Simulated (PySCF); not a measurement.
Species: C₂H₉GeNSe.
InChI=1S/C2H9GeNSe/c4-3-1-2-5/h5H,1-4H2

Torsions of this conformer, `[NH2:1][GeH2:2][CH2:3][CH2:4][SeH:5]`: N1–Ge2–C3–C4 -62°, Ge2–C3–C4–Se5 -178°, H–N1–Ge2–C3 -171°, H–N1–Ge2–C3 58°, H–Se5–C4–C3 61°.

The closed-shell ground state was solved at several levels (PySCF, density fitting, gas phase). One conformer (not necessarily the lowest) at the GFN2-xTB geometry, without solvent, vibrations or thermal averaging. The calculation is non-relativistic and has no spin–orbit coupling, an omission that weighs most on germanium and selenium.

```tsv
level	basis functions	total energy (Eh)	HOMO (eV)	LUMO (eV)	gap (eV)	dipole (D)
CAM-B3LYP/def2-SVPD	211	-4614.4645	-7.79	0.52	8.31	1.79
PBE0/pcSseg-1	178	-4613.7363	-6.42	0.06	6.48	1.86
```

What might B3LYP/pcJ-1 (pcSseg-1 on Ge, pcSseg-1 on Se) (253 basis functions) give for the same quantities?

Total energy -4614.5746 Eh, HOMO -6.14 eV, LUMO -0.15 eV, gap 5.99 eV, dipole 1.78 D.

Over all these levels, which gives the widest orbital gap and which the narrowest?

CAM-B3LYP/def2-SVPD (range-separated hybrid) has the widest, 8.31 eV, and B3LYP/pcJ-1 (pcSseg-1 on Ge, pcSseg-1 on Se) (global hybrid, 20 % exact exchange) the narrowest, 5.99 eV. Functional and basis both differ between the two, so the spread mixes both effects.

How far do the dipole and the HOMO energy spread over the levels?

The dipole runs from 1.78 to 1.86 D (mean 1.81 D) and the HOMO from -7.79 to -6.14 eV.

Cost: 3 timed runs behind this (inputs of 14 atoms) needed 50 s to 2.4 min of wall time each, on one thread of Arm Neoverse N1. Of these: PBE0/pcSseg-1 NMR shielding, 50 s; TDDFT CAM-B3LYP/def2-SVPD, 96 s. This isn't a like-for-like benchmark. The hosts were shared with other jobs.
